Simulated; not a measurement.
Series GeHMe2X: r2SCAN-D4/def2-TZVP single points on relaxed structures, gas phase. Binding counts from free atoms in the multiplicity of their measured ground term, without zero-point energy. The structures are stationary points that may keep the symmetry of their start.

```json
{"species": "GeHMe2Cl (C2H7ClGe)", "atoms": "11", "state": "singlet", "geometry": "PBE0-D4/def2-SVP", "HOMO (eV)": "-7.27", "LUMO (eV)": "-0.12", "gap (eV)": "7.15", "binding per atom (eV)": "3.61", "point group (within 0.1 Å)": "Cs"}
{"species": "GeHMe2(NHEt) (C4H13GeN)", "atoms": "19", "state": "singlet", "geometry": "r2SCAN-D4/def2-SVP", "HOMO (eV)": "-5.23", "LUMO (eV)": "0.81", "gap (eV)": "6.04", "binding per atom (eV)": "3.79", "point group (within 0.1 Å)": "–"}
{"species": "GeHMe2(OiPr) (C5H14GeO)", "atoms": "21", "state": "singlet", "geometry": "PBE0-D4/def2-SVP", "HOMO (eV)": "-6.09", "LUMO (eV)": "0.73", "gap (eV)": "6.83", "binding per atom (eV)": "3.93", "point group (within 0.1 Å)": "–"}
```

Estimate the rows for GeHMe2(NCO) (C3H7GeNO) (singlet, PBE-D4/def2-SVP geometry).


| species | atoms | state | geometry | HOMO (eV) | LUMO (eV) | gap (eV) | binding per atom (eV) | point group (within 0.1 Å) |
| --- | --- | --- | --- | --- | --- | --- | --- | --- |
| GeHMe2(NCO) (C3H7GeNO) | 13 | singlet | PBE-D4/def2-SVP | -6.94 | 0.21 | 7.15 | 4.13 | Cs |

The gap (eV) runs from 6.04 (GeHMe2(NHEt)) to 7.15 (GeHMe2Cl).

Timing: 17 of the runs behind this (inputs of 11 to 21 atoms) needed 4.6 to 63 s of wall time each (median 14 s), on 2 to 4 threads of various AMD EPYC, Arm Neoverse and Intel Xeon processors, plus one NVIDIA H100 GPU for 4 of the runs. The hosts and some GPUs were shared, and the program was a development build.
